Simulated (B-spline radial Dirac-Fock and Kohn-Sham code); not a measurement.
Core and valence levels of Es⁷²⁺

System: the Es⁷²⁺ ion, configuration [Ar] 3d9; nuclear rms radius 5.8505 fm (A = 252).

Level of theory: Dirac-Fock (average of configuration) total-energy differences with a finite nucleus, the Breit interaction including its frequency dependence, and self-energy and vacuum-polarisation corrections; a radial B-spline solver. The model has no electron correlation. Energies are counted from the vacuum level.

All terms are in eV, carry their sign (relaxation lowers the binding energy) and add up to the binding energy; ⟨r⟩ is the mean radius of the orbital in the initial state.

```
  subshell  −ε (Koopmans)  relaxation    Breit      QED  binding energy  ⟨r⟩ (bohr)
    K (1s)       144670.1      -59.90  -617.70  -334.37        143658.2       0.012
   L1 (2s)        32064.2      -20.25   -81.31   -58.78         31903.9       0.050
L2 (2p1/2)        31178.1      -25.49  -133.99    -7.27         31011.3       0.040
L3 (2p3/2)        25583.0      -19.24   -67.23    -8.55         25488.0       0.051
   M1 (3s)        11780.3       -3.12   -19.10   -14.64         11743.5       0.128
M2 (3p1/2)        11393.0       -3.97   -30.85    -2.46         11355.7       0.120
M3 (3p3/2)         9992.3       -2.71   -15.10    -2.74          9971.8       0.138
 M4,5 (3d)         9270.8       -3.77   -11.36     0.21          9255.8       0.123
```

For the deepest level, K (1s), the Breit terms make up -0.430 % of the binding energy, QED -0.233 % and orbital relaxation -0.042 %.

Spin-orbit splittings: 2p 5523.3 eV, 3p 1383.9 eV.

Going to the tabulated ground configuration of the next ion removes an electron from M4,5 (3d), computed at 9255.8 eV. NIST lists 9140 ± 70 eV as the ionisation energy of this species (theoretical), -115.83 eV from the computed value. Where a p, d or f shell is open in either ion the computed value averages over both j values and all terms, while the table refers to the lowest levels; that difference holds spin-orbit splitting (largest in heavy or highly charged ions), term energies where several electrons share open shells, and correlation, and it can reach 10 % or more.
